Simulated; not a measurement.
Reactions of C2H4ClNOSi (`CO[SiH](Cl)C#N`).

Calculated with an electronic-structure code (gas phase, PBE0-D4/def2-TZVP geometries, no zero-point term in ΔE). CBS: MP2 limit from def2 TZ/QZ plus the TZ coupled-cluster correction, frozen cores. This one scheme is used for every species. Functionals use def2-TZVPP. def2 core potentials past Kr. For Sn outer-core shells are correlated without core-valence functions, which leaves a few kJ/mol of doubt a bond. One conformer a species, not always the lowest.

```csv
reaction,B2PLYP (eV),PBE0-D4 (eV),PBE-D4 (eV)
`CO[SiH](Cl)C#N` + `F[SiH3]` → `N#C[SiH](Cl)[SiH2]F` + CH₃OH,1.34,1.11,1.04
`CO[SiH](Cl)C#N` → `N#C[SiH2]Cl` + `C=O`,2.16,2.34,2.19
`CO[SiH](Cl)C#N` + `CO[SiH2]OC` → `CO[SiH](C#N)OC` + `CO[SiH2]Cl`,-0.02,-0.02,0.01
`CO[SiH](Cl)C#N` + NH₃ → `CO[SiH](N)Cl` + `C#N`,-0.28,-0.27,-0.23
`CO[SiH](Cl)C#N` → `C#N` + `CO[Si]Cl`,1.68,1.81,1.61
`CO[SiH](Cl)C#N` + H₂ → `CO[SiH2]C#N` + HCl,0.85,0.89,0.91
`CO[SiH](Cl)C#N` + HCl → `CO[SiH](Cl)Cl` + `C#N`,-0.68,-0.71,-0.69
`CO[SiH](Cl)C#N` + CH₃NH₂ → `CN[SiH](Cl)OC` + `C#N`,-0.31,-0.33,-0.30
`CO[SiH](Cl)C#N` + CH₃SH → `CO[SiH](Cl)SC` + `C#N`,-0.18,-0.28,-0.29
`CO[SiH](Cl)C#N` + `F[SiH2][SnH3]` → `N#C[SiH](Cl)[SiH2]F` + `C[O][SnH3]`,1.33,1.30,1.21
```

Question: Give the CCSD(T)/CBS values in the same order. (An estimate is asked.)

Answer: the program gave: 1.31, 2.29, -0.02, -0.28, 1.78, 0.89, -0.70, -0.35, -0.26, 1.32 eV.

Largest T1 diagnostic: 0.015, for `C=O`.

Wall-clock times of runs on species here (2 to 14 atoms): PBE-D4/def2-TZVPP single point (23 runs), 0.1 to 3.5 s each on 2 to 4 threads, plus one NVIDIA H100 GPU for 3 of the runs; PBE0-D4/def2-TZVP vibrational analysis (20 runs), 0.15 s to 3.4 min each on 2 to 4 threads. They ran on various AMD EPYC, Arm Neoverse and Intel Xeon processors (where recorded). Some hosts and some GPUs were shared, and the program was a development build.
